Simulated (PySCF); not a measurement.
## A survey of ³³S NMR shifts

Calculated, not measured (PySCF): GFN2-xTB structure, σ from GIAO-PBE0/pcSseg-1. Gas phase, one computed conformer, averaged over atoms made equivalent by symmetry, fast rotation or ring inversion, relativity neglected.

Shieldings were converted by a linear fit to measured shifts: ³³S (scatter 33.3 ppm rms vs sulfate, solution or neat liquid). A few per cent of atoms miss by over 2 rms, more outside the fitted compound classes.

(1) Give the ³³S shifts of `O=S(=O)(F)NS(=O)(=O)C(F)F`, `O[Si]1(S[SiH3])SCCS1`, `COc1cpc([SiH3])s1`.

(2) Order these by ³³S shift, lowest first.
A. COc1scpc1[SiH3]
B. C=C(SC)[C@H](F)CO
C. C=Cc1scc(C)c1Cl
D. CS(=O)(=O)Cl

Results:

(1) 
| compound | environment | δ (ppm) |
| --- | --- | --- |
| [O:1]=[S:2](=[O:3])([F:4])[NH:5][S:6](=[O:7])(=[O:8])[CH:9]([F:10])[F:11] | S6: sulfonyl sulfur | -40 |
| [O:1]=[S:2](=[O:3])([F:4])[NH:5][S:6](=[O:7])(=[O:8])[CH:9]([F:10])[F:11] | S2: sulfonyl sulfur | -41 |
| [OH:1][Si:2]1([S:3][SiH3:4])[S:5][CH2:6][CH2:7][S:8]1 | S5/8: sulfur bonded to C, Si, in a 5-membered ring (×2) | -369 |
| [OH:1][Si:2]1([S:3][SiH3:4])[S:5][CH2:6][CH2:7][S:8]1 | S3: sulfur bonded to 2 Si | -544 |
| COc1cpc([SiH3])s1 | aromatic ring sulfur | -24 |

(2) B (-298 ppm, sulfide sulfur), C (-134 ppm, aromatic ring sulfur), A (-44 ppm, aromatic ring sulfur), D (-4 ppm, sulfonyl sulfur).

Time and hardware: 7 timed runs behind this (PBE0/pcSseg-1 NMR shielding; inputs of 8 to 17 atoms) needed 11 s to 2.2 min of wall time each (median 42 s), on one thread of AMD EPYC 9R45 or Arm Neoverse V2 (where recorded). Some hosts were shared, so the times are rough.
